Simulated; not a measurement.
All-electron atom: the dubnium ion Db+ in [Rn] 5f14 6d2 7s2. Method: Dirac Kohn-Sham, PBE, spin-unpolarised, spherical densities, finite nucleus; open shells fill j = l - 1/2 first; Fermi nuclear charge, rms radius 5.96 fm (estimated from 0.836 A^(1/3) + 0.57 fm); computed with a radial shooting solver on a logarithmic mesh with Libxc functionals.

Spin-orbit splittings of the eigenvalues, e(l+1/2) - e(l-1/2), with zeta = 2 splitting/(2l+1) and mean radii in bohr:

| shell | occ. | splitting (eV) | zeta (eV) | <r> j=l-1/2 | <r> j=l+1/2 |
|---|---|---|---|---|---|
| 2p | 6 | 7571 | 5048 | 0.03592 | 0.04810 |
| 3p | 6 | 1803 | 1202 | 0.1111 | 0.1328 |
| 3d | 10 | 331.9 | 132.8 | 0.1136 | 0.1197 |
| 4p | 6 | 500.1 | 333.4 | 0.2531 | 0.2937 |
| 4d | 10 | 85.91 | 34.36 | 0.2861 | 0.2974 |
| 4f | 14 | 24.53 | 7.009 | 0.2781 | 0.2834 |
| 5p | 6 | 135.1 | 90.08 | 0.5285 | 0.6119 |
| 5d | 10 | 19.69 | 7.875 | 0.6599 | 0.6872 |
| 5f | 14 | 3.333 | 0.9522 | 0.8879 | 0.9144 |
| 6p | 6 | 22.71 | 15.14 | 1.220 | 1.485 |
| 6d | 2 | 1.320 | 0.5280 | 2.217 | 2.384 |
| 7p | 0 | 2.006 | 1.337 | 3.586 | 4.344 |

The run behind this took 0.26 s on one thread (processor not recorded).
